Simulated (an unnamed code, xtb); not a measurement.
One start relaxed at several levels (xtb for GFN2-xTB, else the unnamed code in def2-TZVP; the unnamed code runs unrestricted): H6NSi3, drawn as N1[SiH2][SiH][SiH2]1.

```xyz
10

Si    -0.0263    -1.1650     0.6945
N      1.1985    -0.3089    -0.3075
Si     0.1689     1.0817    -0.8012
Si    -1.5907     0.3624     0.3367
H     -0.3739    -2.4659     0.1030
H      0.3857    -1.2133     2.1050
H      1.3446    -0.8908    -1.1624
H     -0.0664     1.0728    -2.2528
H      0.6950     2.3451    -0.2640
H     -1.7353     1.1819     1.5488
```
Charge 0, spin multiplicity 2.

Bonds are judged by distance (1.2 times the sum of covalent radii, 1.32 for bridging hydrogen, 1.5 where pieces are held stiffly; atoms across a flat four-ring of two O, N, S or halogen bridges, and doubly bridged s-block atoms, are not joined).

The multiplicity alone is fixed; the levels may sit in different spatial states.

| level | first stationary point | lowering from it (kcal/mol) | final structure | point group | N–Si bonds (Å) | Si–Si bonds (Å) | N–H bonds (Å) | lowest mode (cm⁻¹) | rough cost (core-s, shared machine) |
|---|---|---|---|---|---|---|---|---|---|
| GFN2-xTB | minimum | 0.0 | same bonds | Cs | 1.747 | 2.327 | 1.006 | 110 | - |
| B3LYP (VWN5)-D3(BJ) | minimum | 0.0 | same bonds | Cs | 1.747 | 2.348 | 1.010 | 118 | 400 |

GFN2-xTB: Another start of this set ends 7.57 kcal/mol lower at this level ([SiH3]N1[SiH][SiH2]1; C1).
GFN2-xTB: This xTB method has no spin polarisation; the multiplicity only sets the occupations.
B3LYP (VWN5)-D3(BJ): At the end point <S²> = 0.75.
